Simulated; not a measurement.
# Molecular dynamics of C₂H₅FOSi

Input:

```yaml
crystal:
  periodic: [false, false, false]
  atoms:
    - { symbol: O, position_ang: [-1.294425, 1.61175, 0.511426] }
    - { symbol: C, position_ang: [-0.585037, 0.783731, 1.242588] }
    - { symbol: C, position_ang: [0.46785, -0.146037, 0.582369] }
    - { symbol: F, position_ang: [0.511135, -1.319837, 1.263434] }
    - { symbol: Si, position_ang: [0.062831, -0.519155, -1.284579] }
    - { symbol: H, position_ang: [-0.683927, 0.822737, 2.319861] }
    - { symbol: H, position_ang: [1.449206, 0.435875, 0.633141] }
    - { symbol: H, position_ang: [-1.134084, -1.282892, -1.420234] }
    - { symbol: H, position_ang: [-0.025991, 0.815379, -1.790087] }
    - { symbol: H, position_ang: [1.09369, -1.150013, -2.007208] }
magnetization:
  spin_polarized: true
basis:
  gaussian: { orbitals: STO-3G }
hamiltonian:
  xc: hf
md:
  timestep: 0.5
  n_steps: 400
  ensemble: nvt_nose_hoover
  temperature: 3000.0
  initial_velocities: maxwell_boltzmann
  seed: 945744
  nose_hoover: { tau: 300.0, chain_length: 1 }
  temperature_schedule:
    - { n_steps: 100, end_temperature: 3000.0 }
    - { n_steps: 300, end_temperature: 6000.0 }
```

Run as:

```bash
$ dft run input.yaml --threads 1 --pin off --max-ram 2048MiB --backend cpu --events-out ev --progress --plain --runs-dir out
```

It goes on from the last frame of an earlier run, with new velocities.

Output, in part (step lines, the closing report, with atoms numbered from 0):

```
md step     0: t =     0.00 fs  T =  3000.0 K (target 3000.0 K)  F+E_penalty+E_count = -14562.71123005 eV  E_kin = 3.102240 eV  conserved = -14559.60899008 eV  (170 SCF iters)
md step     1: t =     0.50 fs  T =  3010.9 K (target 3000.0 K)  F+E_penalty+E_count = -14562.72148224 eV  E_kin = 3.113486 eV  conserved = -14559.60799629 eV  (35 SCF iters)
md step     2: t =     1.00 fs  T =  2962.6 K (target 3000.0 K)  F+E_penalty+E_count = -14562.67013150 eV  E_kin = 3.063517 eV  conserved = -14559.60661489 eV  (36 SCF iters)
md step     3: t =     1.50 fs  T =  2874.8 K (target 3000.0 K)  F+E_penalty+E_count = -14562.57832933 eV  E_kin = 2.972815 eV  conserved = -14559.60551424 eV  (36 SCF iters)
md step     4: t =     2.00 fs  T =  2764.6 K (target 3000.0 K)  F+E_penalty+E_count = -14562.46380194 eV  E_kin = 2.858852 eV  conserved = -14559.60495129 eV  (36 SCF iters)
md step     5: t =     2.50 fs  T =  2642.0 K (target 3000.0 K)  F+E_penalty+E_count = -14562.33681244 eV  E_kin = 2.732065 eV  conserved = -14559.60475032 eV  (36 SCF iters)
md step     6: t =     3.00 fs  T =  2512.1 K (target 3000.0 K)  F+E_penalty+E_count = -14562.20228841 eV  E_kin = 2.597695 eV  conserved = -14559.60459987 eV  (36 SCF iters)
md step     7: t =     3.50 fs  T =  2378.8 K (target 3000.0 K)  F+E_penalty+E_count = -14562.06415607 eV  E_kin = 2.459859 eV  conserved = -14559.60430931 eV  (37 SCF iters)
[... lines left out ...]
md step   397: t =   198.50 fs  T =  1939.1 K (target 5965.0 K)  F+E_penalty+E_count = -14561.23275155 eV  E_kin = 2.005144 eV  conserved = -14559.60408379 eV  (42 SCF iters)
md step   398: t =   199.00 fs  T =  1951.4 K (target 5975.0 K)  F+E_penalty+E_count = -14561.24409671 eV  E_kin = 2.017922 eV  conserved = -14559.60475930 eV  (41 SCF iters)
md step   399: t =   199.50 fs  T =  1962.5 K (target 5985.0 K)  F+E_penalty+E_count = -14561.25340367 eV  E_kin = 2.029358 eV  conserved = -14559.60475939 eV  (42 SCF iters)
md step   400: t =   200.00 fs  T =  1969.3 K (target 5995.0 K)  F+E_penalty+E_count = -14561.25801896 eV  E_kin = 2.036408 eV  conserved = -14559.60447103 eV  (79 SCF iters)
Total energy: -14561.25801896 eV, -535.1163622217 hartree
Atom 0 at    -0.341963     2.066893     1.086958 Å, force     2.896543     3.437476     1.174253 eV/Å
Atom 1 at    -0.921749     1.051992     0.731234 Å, force    -2.376314    -2.902082    -0.745201 eV/Å
Atom 2 at     0.070547    -0.234108     0.447560 Å, force    -0.476168     0.149896     3.581613 eV/Å
Atom 3 at    -0.049674    -1.345707     1.351930 Å, force    -1.504857     0.888178    -1.503378 eV/Å
Atom 4 at     0.248727    -0.799735    -1.349022 Å, force     2.168083     2.613277     0.503143 eV/Å
Atom 5 at    -2.040931     1.272706     0.727694 Å, force     0.894882    -2.453082    -0.794566 eV/Å
Atom 6 at     0.911989     0.215306     0.981231 Å, force     1.174167     0.633659    -1.607401 eV/Å
Atom 7 at     1.214125     0.023072    -2.110117 Å, force    -1.510464    -0.424030     0.690766 eV/Å
Atom 8 at     0.687021    -2.069240    -1.481617 Å, force     1.058965    -2.391420     0.279248 eV/Å
Atom 9 at    -1.054079    -0.866747    -1.689526 Å, force    -2.324836     0.448129    -1.578477 eV/Å
Dipole moment:    -0.041430    -0.080654    -0.358573 e Å
```

The steps, from the saved trajectory:

```json
{"time (fs)": "0.0", "T (K)": "3000", "potential energy less start (eV)": "0.000", "conserved less start (meV/atom)": "0.00"}
{"time (fs)": "6.5", "T (K)": "1914", "potential energy less start (eV)": "1.129", "conserved less start (meV/atom)": "0.63"}
{"time (fs)": "13.0", "T (K)": "1817", "potential energy less start (eV)": "1.228", "conserved less start (meV/atom)": "0.43"}
{"time (fs)": "19.5", "T (K)": "2031", "potential energy less start (eV)": "1.008", "conserved less start (meV/atom)": "0.42"}
{"time (fs)": "26.0", "T (K)": "1937", "potential energy less start (eV)": "1.108", "conserved less start (meV/atom)": "0.45"}
{"time (fs)": "32.5", "T (K)": "1777", "potential energy less start (eV)": "1.279", "conserved less start (meV/atom)": "0.71"}
{"time (fs)": "39.0", "T (K)": "1830", "potential energy less start (eV)": "1.225", "conserved less start (meV/atom)": "0.55"}
{"time (fs)": "45.5", "T (K)": "2606", "potential energy less start (eV)": "0.423", "conserved less start (meV/atom)": "0.03"}
{"time (fs)": "52.0", "T (K)": "1957", "potential energy less start (eV)": "1.105", "conserved less start (meV/atom)": "0.66"}
{"time (fs)": "58.5", "T (K)": "2144", "potential energy less start (eV)": "0.912", "conserved less start (meV/atom)": "0.23"}
{"time (fs)": "65.0", "T (K)": "2242", "potential energy less start (eV)": "0.816", "conserved less start (meV/atom)": "0.19"}
{"time (fs)": "71.5", "T (K)": "1943", "potential energy less start (eV)": "1.139", "conserved less start (meV/atom)": "0.69"}
{"time (fs)": "78.0", "T (K)": "1847", "potential energy less start (eV)": "1.241", "conserved less start (meV/atom)": "0.36"}
{"time (fs)": "84.5", "T (K)": "1627", "potential energy less start (eV)": "1.481", "conserved less start (meV/atom)": "0.89"}
{"time (fs)": "91.0", "T (K)": "2513", "potential energy less start (eV)": "0.570", "conserved less start (meV/atom)": "0.37"}
{"time (fs)": "97.5", "T (K)": "1774", "potential energy less start (eV)": "1.344", "conserved less start (meV/atom)": "0.35"}
{"time (fs)": "104.0", "T (K)": "1831", "potential energy less start (eV)": "1.295", "conserved less start (meV/atom)": "0.41"}
{"time (fs)": "110.5", "T (K)": "2519", "potential energy less start (eV)": "0.592", "conserved less start (meV/atom)": "0.00"}
{"time (fs)": "117.0", "T (K)": "1200", "potential energy less start (eV)": "1.978", "conserved less start (meV/atom)": "0.96"}
{"time (fs)": "123.5", "T (K)": "2500", "potential energy less start (eV)": "0.640", "conserved less start (meV/atom)": "0.19"}
{"time (fs)": "130.0", "T (K)": "2013", "potential energy less start (eV)": "1.162", "conserved less start (meV/atom)": "0.40"}
{"time (fs)": "136.5", "T (K)": "1684", "potential energy less start (eV)": "1.522", "conserved less start (meV/atom)": "0.81"}
{"time (fs)": "143.0", "T (K)": "2496", "potential energy less start (eV)": "0.694", "conserved less start (meV/atom)": "0.08"}
{"time (fs)": "149.5", "T (K)": "2008", "potential energy less start (eV)": "1.222", "conserved less start (meV/atom)": "0.36"}
{"time (fs)": "156.0", "T (K)": "1739", "potential energy less start (eV)": "1.518", "conserved less start (meV/atom)": "0.42"}
{"time (fs)": "162.5", "T (K)": "2446", "potential energy less start (eV)": "0.803", "conserved less start (meV/atom)": "0.11"}
{"time (fs)": "169.0", "T (K)": "1834", "potential energy less start (eV)": "1.469", "conserved less start (meV/atom)": "0.79"}
{"time (fs)": "175.5", "T (K)": "2327", "potential energy less start (eV)": "0.979", "conserved less start (meV/atom)": "0.49"}
{"time (fs)": "182.0", "T (K)": "2131", "potential energy less start (eV)": "1.215", "conserved less start (meV/atom)": "0.87"}
{"time (fs)": "188.5", "T (K)": "2030", "potential energy less start (eV)": "1.345", "conserved less start (meV/atom)": "0.61"}
{"time (fs)": "195.0", "T (K)": "2080", "potential energy less start (eV)": "1.313", "conserved less start (meV/atom)": "0.11"}
```

The run went to its last step. The conserved energy stayed within 1.1 meV per atom of its start (net change 0.45 meV per atom), so the integration is sound. The schedule's set-point averaged 5000 K over the second half and the system 2045 K, so it lags behind the ramp. A run of 0.2 ps of so small a system gives no equilibrium averages. Limits of this set-up: minimal basis.

The same pairs are bonded in the first frame and the last. Pairs count as bonded within 1.25 times the sum of covalent radii (0.12 Å more for H–H).

Last frame:

```xyz
10
Properties=species:S:1:pos:R:3
O -0.342 2.067 1.087
C -0.922 1.052 0.731
C 0.070 -0.234 0.448
F -0.050 -1.346 1.352
Si 0.249 -0.800 -1.349
H -2.041 1.273 0.728
H 0.912 0.215 0.981
H 1.214 0.023 -2.110
H 0.687 -2.069 -1.482
H -1.054 -0.867 -1.690
```

The run took 8.4 min on 1 thread of Arm Neoverse N1, on a shared host, peak memory 0.09 GiB.
